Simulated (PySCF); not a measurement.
Electron correlation in Nb⁻ (niobium, charge -1)

[Kr] 4d4 5s2, high-spin 5D determinant. Computed with PySCF 2.14 in x2c-TZVPPall with one added diffuse shell each of s, p, d, f type (9s7p7d3f1g, 95 functions), with scalar relativity by spin-free X2C-1e. Frozen: [Kr]; 6 electrons correlated.

```csv
level,correlation energy (mhartree)
CCSD,-95.01
(T),-6.47
CCSD(T),-101.48
```

Diagnostics: T1 = 0.12, D1 = 0.4073, largest double amplitude 0.112.

Q: Is a single reference adequate?

A: Not fully. T1 exceeds 0.03, a sign that the reference determinant is poor.
